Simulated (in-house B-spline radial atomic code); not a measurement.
Inner levels of thorium as electrons are removed. A shift is the extra binding of the orbital against the neutral atom ([Rn] 6d3/2(2) 7s2). The density at the nucleus is averaged over the nuclear charge. Computed with an all-electron radial atomic-structure program (B-spline basis): Dirac-Hartree-Fock, jj configuration that fills j = l - 1/2 first, finite nuclei.

A number in brackets counts the electrons of a j subshell.

| ion | configuration | shift of 3p3/2 (eV) | shift of 4d5/2 (eV) | shift of 3s1/2 (eV) | radius of 3p3/2 (bohr) | radius of 4d5/2 (bohr) | radius of 3s1/2 (bohr) | Σ<r²> (bohr²) | change of density at nucleus (bohr⁻³) |
| --- | --- | --- | --- | --- | --- | --- | --- | --- | --- |
| Th16+ | [Xe] 4f14 5d3/2(4) 5d5/2(2) | 291.83 | 285.29 | 292.06 | 0.16081 | 0.37299 | 0.15189 | 15.072 | -1343.27 |
| Th17+ | [Xe] 4f14 5d3/2(4) 5d5/2(1) | 323.98 | 315.88 | 324.29 | 0.16079 | 0.37274 | 0.15188 | 14.072 | -1133.23 |
| Th18+ | [Xe] 4f14 5d3/2(4) | 356.85 | 347.09 | 357.26 | 0.16077 | 0.37247 | 0.15187 | 13.114 | -913.01 |
| Th19+ | [Xe] 4f14 5d3/2(3) | 391.1 | 379.86 | 391.56 | 0.16075 | 0.37209 | 0.15186 | 12.224 | -666.47 |
| Th20+ | [Xe] 4f14 5d3/2(2) | 426.06 | 413.23 | 426.58 | 0.16073 | 0.37169 | 0.15184 | 11.37 | -409.47 |
| Th21+ | [Xe] 4f14 5d3/2(1) | 461.74 | 447.21 | 462.31 | 0.16071 | 0.37127 | 0.15183 | 10.548 | -142.25 |
| Th22+ | [Xe] 4f14 | 498.11 | 481.78 | 498.75 | 0.16069 | 0.37082 | 0.15181 | 9.7571 | 134.91 |
| Th23+ | [Kr] 4d10 4f14 5s2 5p1/2(2) 5p3/2(3) | 536.35 | 518.18 | 537.23 | 0.16069 | 0.37026 | 0.1518 | 9.0695 | 486.17 |
| Th24+ | [Kr] 4d10 4f14 5s2 5p1/2(2) 5p3/2(2) | 575.16 | 555.05 | 576.29 | 0.16068 | 0.36969 | 0.15179 | 8.4017 | 846.74 |
| Th25+ | [Kr] 4d10 4f14 5s2 5p1/2(2) 5p3/2(1) | 614.53 | 592.39 | 615.93 | 0.16066 | 0.3691 | 0.15177 | 7.7527 | 1216.83 |
| Th26+ | [Kr] 4d10 4f14 5s2 5p1/2(2) | 654.45 | 630.19 | 656.13 | 0.16065 | 0.3685 | 0.15176 | 7.1216 | 1596.26 |
| Th27+ | [Kr] 4d10 4f14 5s2 5p1/2(1) | 697.68 | 670.79 | 699.38 | 0.16062 | 0.3678 | 0.15174 | 6.5804 | 1354.82 |
| Th28+ | [Kr] 4d10 4f14 5s2 | 741.51 | 711.87 | 743.24 | 0.16059 | 0.36708 | 0.15172 | 6.0539 | 1098.25 |
| Th29+ | [Kr] 4d10 4f14 5s1 | 786.29 | 753.85 | 787.63 | 0.16056 | 0.36626 | 0.15172 | 5.5607 | -4685.68 |

Timing: 15 timed runs behind this took 0.7 to 1.6 s of wall time each (median 1.1 s), on one thread (processor not recorded).
